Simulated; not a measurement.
C2H5Cl2Si2, SMILES `C=C[SiH](Cl)[SiH]Cl` radical at its PBE0-D4/def2-TZVP geometry, where that method's forces vanish. The species carries charge 0 and has multiplicity 2.

```xyz
11

C    -0.5184    1.2601   -1.5463
C     0.3984    0.6169   -0.8293
Si    0.2728    0.3021    0.9908
Cl   -1.3873    1.2561    1.7567
Si   -0.0058   -1.9745    1.4583
Cl    1.5745   -3.0076    0.6135
H    -1.4121    1.6746   -1.0899
H    -0.4103    1.4028   -2.6174
H     1.2759    0.2133   -1.3334
H     1.4734    0.8025    1.7055
H    -1.2610   -2.5463    0.8917
```

**Question.** What forces (eV/Å) does ωB97M-V/def2-TZVPP give on these atoms? (Estimate.)

**Answer.** The program gave:
```
C1  -0.008  0.015 -0.020
C2   0.019  0.008 -0.065
Si3  0.181 -0.043  0.076
Cl4 -0.051  0.028  0.013
Si5 -0.176  0.023  0.017
Cl6  0.052 -0.023 -0.042
H7   0.072 -0.033 -0.028
H8  -0.005 -0.018  0.090
H9  -0.068  0.040  0.009
H10 -0.139 -0.057 -0.087
H11  0.123  0.060  0.038
```

Wall times of runs on this molecule (11 atoms): PBE0-D4/def2-TZVPP single point, 2.5 s; PBE0-D4/def2-TZVP vibrational analysis, 83 s. They ran on one NVIDIA H100 GPU, with 3 threads (processor not recorded). Some GPUs were shared, so the times are rough. The program was a development build.
